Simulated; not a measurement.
Consider the ligand exchange at a B–C bond: `ClBC1CO1` + NH₃ → `NBCl` + `C1CO1`.

Isolated molecules relaxed with PBE0-D4/def2-TZVP; ΔE leaves out vibrations. CCSD(T)/CBS adds triple-zeta CCSD(T) − MP2 to the extrapolated MP2 energy (def2 sets, frozen cores). This one scheme is used for every species. Functionals use def2-TZVPP. Each species was taken in one conformer, which may not be the lowest.

`ClBC1CO1`:

Cartesian coordinates in Å:
```
Cl 1.075 -1.118 1.920
B 0.712 0.386 1.126
C 0.288 0.407 -0.358
C -0.856 -0.444 -0.775
O 0.444 -0.769 -1.158
H 0.762 1.385 1.774
H 0.398 1.332 -0.922
H -1.509 -0.066 -1.558
H -1.314 -1.113 -0.049
```

NH₃:

Cartesian coordinates in Å:
```
N 0.167 -0.005 0.227
H 0.181 0.899 -0.229
H 0.450 -0.691 -0.462
H -0.798 -0.203 0.464
```

`NBCl`:

Z-matrix (Å, degrees):
```
N
B 1 1.383
H 1 1.006 2 123.2
H 1 1.005 2 122.2 3 -180.0
Cl 2 1.768 1 119.7 3 -0.0
H 2 1.191 1 121.5 3 180.0
```

`C1CO1`:

Cartesian coordinates in Å:
```
C -0.005 -0.100 -0.724
C 0.029 0.009 0.730
O -0.298 1.125 -0.077
H 0.928 -0.120 -1.281
H -0.850 -0.586 -1.204
H -0.791 -0.398 1.317
H 0.988 0.069 1.239
```

```csv
species,LDA (SPW92) energy (Eh)
`ClBC1CO1`,-635.92637
NH₃,-56.10113
`NBCl`,-539.50278
`C1CO1`,-152.57329
```

**Question.** Work out ΔE.

**Answer.** ΔE = (-539.50278) + (-152.57329) − (-635.92637) − (-56.10113) = -0.04857 Eh = -1.32 eV. CCSD(T)/CBS gives -1.26 eV.

Largest T1 diagnostic among the species: 0.012.

Leaving LDA and LC-ωPBE aside and taking each functional with its dispersion term where it has one, the values, not all of them listed here, spread over 0.13 eV, from CAM-B3LYP-D4 to revPBE-D4. LDA lies −0.03 eV from PBE without D4. From BLYP to BHLYP (50 % exact exchange), in def2-TZVPP and without D4, ΔE moves by −0.05 eV. In def2-TZVPP, CCSD(T) changes the Hartree–Fock value by +0.15 eV (the triples alone add +0.03 eV) and MP2 changes it by +0.15 eV.

Wall times of runs on species here (4 to 9 atoms): revPBE-D4/def2-TZVPP single point (4 runs), 0.56 to 3.2 s each; LC-wPBE/def2-TZVPP single point (2 runs), 0.75 to 3.7 s each; PBE0-D4/def2-TZVPP single point (4 runs), 0.46 to 4.4 s each; CAM-B3LYP-D4/def2-TZVPP single point (4 runs), 0.56 to 5.5 s each; PBE0-D4/def2-TZVP relaxation (4 runs), 2.4 to 47 s each; PBE0-D4/def2-TZVP vibrational analysis (4 runs), 7.5 s to 3.1 min each. They ran on 2 threads of AMD EPYC 7R13 or Arm Neoverse V1 (where recorded). Some hosts were shared, and the program was a development build.
